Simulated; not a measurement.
Reactions of BClH4O2Si, SMILES `OB(Cl)O[SiH3]`.

Computed with an electronic-structure code on PBE0-D4/def2-TZVP structures; ΔE is electronic, products minus reactants. CCSD(T)/CBS is the MP2 limit (def2-TZVPP, def2-QZVPP) plus CCSD(T) − MP2 in def2-TZVPP, frozen cores. This one scheme is used for every species, atoms too. DFT in def2-TZVPP. B3LYP here is the variant with VWN-RPA as its local correlation; programs differ in this. Open shells (•) are unrestricted, without spin–orbit coupling. Spin–orbit coupling would lower the free atoms: a little for Cl. For Br outer-core shells are correlated without core-valence functions, so the limit isn't a true one: a few kJ/mol of doubt a bond, and 10 to 20 or more in all where bonds break to atoms. Scalar relativity is left out up to krypton. One conformer a species, not always the lowest. Close contacts that the SMILES don't draw, and that count in the energies: Br···B 2.32 Å in `BCBr`.

```csv
reaction,CCSD(T)/CBS(def2) (kJ/mol)
`OB(Cl)O[SiH3]` → `O[B]O[SiH3]`• + Cl•,?
`OB(Cl)O[SiH3]` + `N[SiH2]F` → `F[SiH2]N[SiH3]` + `OB(O)Cl`,36
`OB(Cl)O[SiH3]` + `C=CNC` → `C=CN(C)[SiH3]` + `OB(O)Cl`,32
`OB(Cl)O[SiH3]` + H₂O → `OB(O)O[SiH3]` + HCl,?
`OB(Cl)O[SiH3]` + CH₃OH → `COB(O)Cl` + `O[SiH3]`,?
`OB(Cl)O[SiH3]` → `[SiH3]O[B]Cl`• + `[OH]`•,636
`OB(Cl)O[SiH3]` + CH₃OH → `COB(O)O[SiH3]` + HCl,-32
`OB(Cl)O[SiH3]` + `BCBr` → `OB(Br)O[SiH3]` + `BCCl`,35
`OB(Cl)O[SiH3]` + H–F → `FB(Cl)O[SiH3]` + H₂O,-5
`OB(Cl)O[SiH3]` + H₂S → `OB(S)Cl` + `O[SiH3]`,66
```

Question: Fill in the missing values. (An estimate is asked.)

Answer: The calculation gave: `OB(Cl)O[SiH3]` → `O[B]O[SiH3]`• + Cl•: +525.8 kJ/mol; `OB(Cl)O[SiH3]` + H₂O → `OB(O)O[SiH3]` + HCl: -38.9 kJ/mol; `OB(Cl)O[SiH3]` + CH₃OH → `COB(O)Cl` + `O[SiH3]`: +0.2 kJ/mol.

Largest T1 diagnostic: 0.015, for `O[B]O[SiH3]`•.

Wall times of runs on species here (2 to 14 atoms): PBE0-D4/def2-TZVPP single point (23 runs), 0.15 to 10 s each on 2 to 4 threads, plus one NVIDIA H100 GPU for one of the runs; PBE0-D4/def2-TZVP vibrational analysis (21 runs), 0.8 s to 4 min each on 2 to 4 threads, plus one NVIDIA H100 GPU for 2 of the runs. They ran on various AMD EPYC, Arm Neoverse and Intel Xeon processors (where recorded). Some hosts and some GPUs were shared, so the times are rough. The program was a development build.
